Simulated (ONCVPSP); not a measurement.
# Fr (Z = 87) ONCV: all-electron and pseudo phase curves

ONCVPSP 4.0.1 input, shortened (lines: element, Z, core and valence counts, functional; n l f; lmax; l rc ep ncon nbas qcut; lloc lpopt rc5 dvloc0; l nproj debl; icmod fcfact rcfact), PBE, scalar-relativistic:

```
  Fr 87.00   13    4        4      upf
    1    0    2.00
    2    0    2.00
    2    1    6.00
    3    0    2.00
    3    1    6.00
    3    2   10.00
    4    0    2.00
    4    1    6.00
    4    2   10.00
    4    3   14.00
    5    0    2.00
    5    1    6.00
    5    2   10.00
    6    0    2.00
    6    1    6.00
    7    0    0.50
    7    1    0.50
    2
    0    2.75    0.00    4    9    4.20
    1    4.00    0.00    4    8    4.10
    2    3.75    0.28    4    7    2.50
    4    5    2.00    3.00
    0    2    1.70
    1    3    2.20
    2    2    2.00
    0    0.00    0.00
```

In the d channel the program set the typed energies aside and used 0.050, 2.050 Ha.

The phase is arctan(r·R′/R) of the radial function R(r), unwrapped; energies in Ha, scanned from -3 to 5 Ha. A pole is an energy at which the radial function vanishes at the test radius. The pseudo phase is shifted by a multiple of π to meet the all-electron one at the reference energy, and phase errors are pseudo minus all-electron; the curves can meet again beyond the range given. Levels narrower than the energy grid can be missing from the lists of poles. Where the grid stepped over a known ghost or core level, its pole and its step of π were put in at the level’s energy.

| channel | radius (bohr) | reference energy (Ha) | poles, all-electron | poles, pseudo | unbroken range about the reference energy with phases within 0.05 rad | phase error 1 Ha above the reference energy (rad) |
| --- | --- | --- | --- | --- | --- | --- |
| s | 2.80 | -0.09 | -0.90, 2.56 | -0.90, 2.97, 4.07 | below 3.3 | +0.029 |
| p | 4.05 | -0.04 | -0.43, 1.04, 3.29 | -0.43, 1.04, 3.25 | below 3.9 | -0.000 |
| d | 3.82 | 0.05 | -2.15, 0.36, 2.18, 4.96 | 0.36, 2.18, 4.58 | -2.1 to 3.1 | -0.022 |

Phases in the d channel:

```json
{"E (Ha)": "-2.98", "all-electron": "4.591", "pseudo": "1.449"}
{"E (Ha)": "-2.54", "all-electron": "4.579", "pseudo": "1.437"}
{"E (Ha)": "-2.10", "all-electron": "1.422", "pseudo": "1.422"}
{"E (Ha)": "-1.66", "all-electron": "1.399", "pseudo": "1.399"}
{"E (Ha)": "-1.22", "all-electron": "1.362", "pseudo": "1.362"}
{"E (Ha)": "-0.78", "all-electron": "1.287", "pseudo": "1.287"}
{"E (Ha)": "-0.34", "all-electron": "1.008", "pseudo": "1.007"}
{"E (Ha)": "0.10", "all-electron": "-1.249", "pseudo": "-1.249"}
{"E (Ha)": "0.54", "all-electron": "-1.685", "pseudo": "-1.686"}
{"E (Ha)": "0.98", "all-electron": "-2.548", "pseudo": "-2.564"}
{"E (Ha)": "1.42", "all-electron": "-4.478", "pseudo": "-4.479"}
{"E (Ha)": "1.86", "all-electron": "-4.651", "pseudo": "-4.652"}
{"E (Ha)": "2.30", "all-electron": "-4.732", "pseudo": "-4.732"}
{"E (Ha)": "2.74", "all-electron": "-4.819", "pseudo": "-4.822"}
{"E (Ha)": "3.18", "all-electron": "-5.130", "pseudo": "-5.208"}
{"E (Ha)": "3.62", "all-electron": "-7.519", "pseudo": "-7.603"}
{"E (Ha)": "4.06", "all-electron": "-7.748", "pseudo": "-7.780"}
{"E (Ha)": "4.50", "all-electron": "-7.813", "pseudo": "-7.844"}
{"E (Ha)": "4.94", "all-electron": "-7.853", "pseudo": "-7.904"}
```

Time and hardware: the ONCVPSP run behind this took 7.9 s (wall time) on one thread (processor not recorded).
